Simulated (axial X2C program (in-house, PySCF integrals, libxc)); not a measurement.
**Ionising CaAt**

Calculated with an in-house relativistic program for diatomic molecules, spin-free (one-electron X2C) or two-component (2c: spin–orbit coupling with atomic mean-field Coulomb and Gaunt terms, which also bring small scalar terms), in Dyall basis sets with cores contracted in-house; open shells are unrestricted.

Basis sets: At dyall-cv3z, Ca dyall-cv3z. Frozen shells (counts by l): CaAt At 5s4p3d1f, Ca 3s2p, 9 electrons correlated; CaAt⁺ At 5s4p3d1f, Ca 3s2p, 8 electrons correlated. Where the outer core of a metal is frozen, bonds come out longer and ionisation energies lower.

| Hamiltonian | level | CaAt state | Re (Å) | ωe (cm⁻¹) | De (eV) |
| --- | --- | --- | --- | --- | --- |
| spin-free | HF | M_S = 1/2, Λ = 0 | 2.998 | 207.3 | 2.47 |
| spin-free | PBE0 | M_S = 1/2, Λ = 0 | 2.908 | 216.7 | 2.96 |
| spin-free | MP2 | M_S = 1/2, Λ = 0 | 2.989 | 208.9 | 2.86 |
| 2c | HF | Ω = 1/2 | 3.017 | 200.3 | 1.68 |
| 2c | PBE0 | Ω = 1/2 | 2.928 | 208.1 | 2.20 |
| 2c | MP2 | Ω = 1/2 | 3.005 | 202.5 | 2.09 |

Adiabatic ionisation energy (minimum to minimum, no zero-point term) and constants of CaAt⁺:

```tsv
Hamiltonian	level	CaAt⁺ state	IE (eV)	Re (Å)	ωe (cm⁻¹)	De (eV)	fragments
spin-free	HF	M_S = 0, Λ = 0	5.80	2.838	262.2	1.80	At + Ca+
spin-free	PBE0	M_S = 0, Λ = 0	5.91	2.765	272.5	3.06	At + Ca+
spin-free	MP2	M_S = 0, Λ = 0	5.81	2.842	260.2	2.74	At + Ca+
2c	HF	Ω = 0	5.75	2.863	248.2	1.07	At + Ca+
2c	PBE0	Ω = 0	5.86	2.791	256.7	2.36	At + Ca+
2c	MP2	Ω = 0	5.77	2.865	247.1	2.02	At + Ca+
```

(1) Add the zero-point terms to the ionisation energy at MP2, 2c, and say whether the electron removed was bonding.

(2) Close the cycle De(CaAt⁺) + IE(CaAt) = De(CaAt) + IE(Ca) to find the atomic ionisation energy at MP2, 2c.

Each entry is the lowest single determinant of a limited PBE0 search at one distance. De goes to single-determinant-based atoms at the same level (for ions the charge split of lowest energy) and is withheld (n/a) where an atom does not fit its ground term or J level. Main or longest-lived isotopes. The functionals have no current term, which raises determinants with orbital currents.

Answers

(1) IE0 = IE + (ωe⁺ − ωe)/2 = 5.77 + (0.003) = 5.77 eV. Re changes by -0.140 Å, so the bond shortens, as on loss of an antibonding or a polarising non-bonding electron.

(2) IE(Ca) = 2.02 + 5.77 − 2.09 = 5.70 eV, for the determinants used.

Cost: 12 timed runs behind this (inputs of 2 atoms) took 5.3 to 19 s of wall time each (median 11 s), on one thread of Arm Neoverse V1 or Arm Neoverse V2. The hosts were shared, so the times are rough.
